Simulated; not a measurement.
Values are calculated unless marked as measured or tabulated.
Hs9+, 99 electrons, occupied as [Rn] 5f13. Code: a radial shooting solver on a logarithmic mesh with Libxc functionals. Model: Dirac Kohn-Sham, LDA (Slater exchange, Perdew-Wang correlation), spin-unpolarised, spherical densities, finite nucleus; open shells fill j = l - 1/2 first; Fermi nuclear charge, rms radius 5.97 fm (estimated from 0.836 A^(1/3) + 0.57 fm).

Unscreened Slater integrals over Kohn-Sham orbitals (eV). Large and small components are both included. Empty in this configuration: 6d3/2.

| integral | value |
|---|---|
| F0(6p3/2,6p3/2) | 19.535 |
| F2(6p3/2,6p3/2) | 10.826 |
| F0(6p3/2,5f7/2) | 22.723 |
| F2(6p3/2,5f7/2) | 9.3059 |
| G2(6p3/2,5f7/2) | 4.4099 |
| G4(6p3/2,5f7/2) | 3.5669 |
| F0(6p3/2,5f5/2) | 22.828 |
| F2(6p3/2,5f5/2) | 9.1750 |
| G2(6p3/2,5f5/2) | 4.1646 |
| G4(6p3/2,5f5/2) | 3.4007 |
| F0(6p3/2,6p1/2) | 20.932 |
| G2(6p3/2,6p1/2) | 10.146 |
| F0(6p3/2,6d3/2) | 17.889 |
| F2(6p3/2,6d3/2) | 9.6208 |
| G1(6p3/2,6d3/2) | 11.762 |
| G3(6p3/2,6d3/2) | 7.5231 |
| F0(5f7/2,5f7/2) | 31.264 |
| F2(5f7/2,5f7/2) | 15.961 |
| F4(5f7/2,5f7/2) | 10.635 |
| F6(5f7/2,5f7/2) | 7.8991 |
| F0(5f7/2,5f5/2) | 31.601 |
| F2(5f7/2,5f5/2) | 16.118 |
| F4(5f7/2,5f5/2) | 10.740 |
| G2(5f7/2,5f5/2) | 16.075 |
| G4(5f7/2,5f5/2) | 10.716 |
| G6(5f7/2,5f5/2) | 7.9604 |
| F0(5f7/2,6p1/2) | 25.654 |
| G4(5f7/2,6p1/2) | 5.7061 |
| F0(5f7/2,6d3/2) | 20.021 |
| F2(5f7/2,6d3/2) | 7.1187 |
| G3(5f7/2,6d3/2) | 2.5440 |
| G5(5f7/2,6d3/2) | 2.0553 |
| F0(5f5/2,5f5/2) | 31.950 |
| F2(5f5/2,5f5/2) | 16.296 |
| F4(5f5/2,5f5/2) | 10.862 |
| F0(5f5/2,6p1/2) | 25.811 |
| G2(5f5/2,6p1/2) | 7.2023 |
| F0(5f5/2,6d3/2) | 20.094 |
| F2(5f5/2,6d3/2) | 6.9916 |
| G1(5f5/2,6d3/2) | 2.6555 |
| G3(5f5/2,6d3/2) | 2.4129 |
| F0(6p1/2,6p1/2) | 22.918 |
| F0(6p1/2,6d3/2) | 18.828 |
| G1(6p1/2,6d3/2) | 9.0567 |
| F0(6d3/2,6d3/2) | 16.688 |
| F2(6d3/2,6d3/2) | 9.2090 |

The calculation behind this took 0.25 s of wall time on one thread (processor not recorded).
